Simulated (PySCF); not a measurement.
Bh¹⁰⁵⁺ (bohrium, charge +105): UHF calculation

Configuration: 1s2, closed-shell 1S. All numbers are calculated (PySCF 2.14, no relativity, point nucleus, in an even-tempered Gaussian basis (17 s from 450 bohr⁻², ratio 2; 7 p from 680 bohr⁻², ratio 2.2; 4 d from 2000 bohr⁻², ratio 2.2; 4 f from 3100 bohr⁻², ratio 2.2; 3 g from 4600 bohr⁻², ratio 2.2; 2 h from 6900 bohr⁻², ratio 2.2)).

* Total energy: -11382.232737 hartree
* One-electron energy: -11448.8857 hartree
* Hartree (Coulomb) energy: 133.3059 hartree
* Exchange energy: -66.6529 hartree
* Kinetic energy: 11382.22302 hartree
* ⟨S²⟩: 0.0000
* ⟨L²⟩: 0.000
* Sum of ⟨r⟩: 0.02814 bohr
* Sum of ⟨r²⟩: 0.0005280 bohr²
* Density at the nucleus (Gaussians lack the cusp): 766000 bohr⁻³
* Time after the integrals: about 15 core-seconds

```json
{"shell": "1s", "electrons": "2", "mean orbital energy (eV)": "-153956.3", "rms radius, mean of both spins (bohr)": "0.0162"}
```

A non-relativistic calculation at this Z misses sizeable relativistic shifts.
